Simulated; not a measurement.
Cost and result for the atomization energy of CH5FOSi2 (`O=C[SiH2][SiH2]F`) (10 atoms, 9 bonds).

```xyz
10

O    -1.326   -0.847    1.559
C    -1.075   -1.416    0.525
Si    0.096   -0.594   -0.770
Si    0.679    1.450    0.224
F     1.664    2.253   -0.760
H    -1.526   -2.417    0.329
H    -0.643   -0.448   -2.054
H     1.255   -1.500   -1.004
H     1.398    1.229    1.503
H    -0.523    2.290    0.447
```

The species carries charge 0 and has multiplicity 1. The structure was optimised at the PBE0-D4/def2-TZVP level. It is one conformer, not always the lowest. Program: an electronic-structure code. All runs use 4 threads of an Arm Neoverse V1 on a shared host. Times are those of one run each, without the atoms' runs, and a repeat can differ threefold. Electronic energies, without spin–orbit coupling; frozen cores. CCSD(T)/CBS adds CCSD(T) − MP2 in def2-TZVPP to the MP2 limit, and its time is that of the two runs behind it. T1 = 0.015. B3LYP takes the VWN-RPA correlation (the form of Gaussian; ORCA's B3LYP/G).

CCSD(T)/CBS is a level of theory with its own doubt, some kJ/mol a heavy atom from the limit and from the frozen cores, so smaller differences don't rank the functionals.

| level | functions | wall time | atomization (kcal/mol) | difference from CCSD(T)/CBS | per bond |
| --- | --- | --- | --- | --- | --- |
| PBE-D4/def2-TZVPP (with forces) | 247 | 2.4 s | 856.4 | 9.3 | 1.0 |
| PBE0-D4/def2-TZVPP | 247 | 2.8 s | 838.1 | -9.0 | -1.0 |
| B3LYP-D4/def2-TZVPP (with forces) | 247 | 4.5 s | 843.6 | -3.5 | -0.4 |
| r2SCAN-D4/def2-TZVPP (with forces) | 247 | 4.6 s | 846.3 | -0.8 | -0.1 |
| B2PLYP/def2-TZVPP | 247 | 5.5 s | 835.0 | -12.1 | -1.4 |
| ωB97X-V/def2-TZVPP | 247 | 8 s | 851.0 | 3.9 | 0.4 |
| ωB97M-V/def2-TZVPP (with forces) | 247 | 11 s | 846.1 | -1.0 | -0.1 |
| MP2/def2-QZVPP | 461 | 22 s | 851.3 | 4.2 | 0.5 |
| CCSD(T)/def2-TZVPP | 247 | 2.3 min | 822.3 | -24.8 | -2.8 |
| CCSD(T)/CBS(def2) | – | 2.7 min | 847.1 | 0.0 | 0.0 |

In def2-TZVPP, CCSD(T) changes the Hartree–Fock value by +210.2 kcal/mol (the triples alone add +13.1 kcal/mol) and MP2 changes it by +224.2 kcal/mol; breaking electron pairs costs correlation energy, which Hartree–Fock lacks. From PBE to PBE0 (25 % exact exchange), in def2-TZVPP and without D4, the atomization energy moves by −17.6 kcal/mol: exact exchange takes away binding that semilocal exchange gives to molecules. The D4 term adds +8.1 kcal/mol with B3LYP and +4.3 kcal/mol with PBE0; it sums over pairs of atoms, weighted by their polarisabilities, and B3LYP, whose exchange is more repulsive, gets the larger term.
